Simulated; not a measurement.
Neutral seaborgium, configuration [Rn] 5f14 6d4 7s2. Method: scalar-relativistic Kohn-Sham, LDA (Slater exchange, Perdew-Wang correlation), spin-polarised, spherical densities, finite nucleus; open shells are filled with parallel spins first (spin-orbit coupling, left out, can overturn this in heavy ions); Fermi nuclear charge, rms radius 5.97 fm (estimated from 0.836 A^(1/3) + 0.57 fm); computed with a radial shooting solver on a logarithmic mesh with Libxc functionals.

Normalised radial functions P(r) = r R(r), r in bohr:

```
   r/bohr * 6p down (the largest magnitude, 0.989, reaches the edge; | marks zero)
 0.001045                             *
 0.001427                             *
 0.001965                             *
 0.002706                             |*
 0.003697                             |*
 0.005091                             |*
 0.006956                             | *
 0.009579                             |  *
  0.01309                             |   *
  0.01802                             |    *
  0.02462                             |     *
   0.0339                             |   *
  0.04669                             |*
  0.06379                         *   |
  0.08784                     *       |
     0.12                         *   |
   0.1653                             |     *
   0.2258                             |         *
   0.3109                             *
   0.4248               *             |
    0.585                   *         |
   0.8056                             |           *
    1.101                             |                          *
    1.516                             |                       *
     2.07                             |            *
    2.851                             |   *
    3.895                             |*
    5.364                             *
    7.329                             *
    10.09                             *
```

6p down: eigenvalue -39.575 eV, 4 radial nodes at r = 0.0490, 0.139, 0.313, 0.682 bohr, <r> = 1.37 bohr, 90 % of the charge inside 1.97 bohr.

Cost: the run behind this took 0.57 s (wall time) on one thread (processor not recorded).
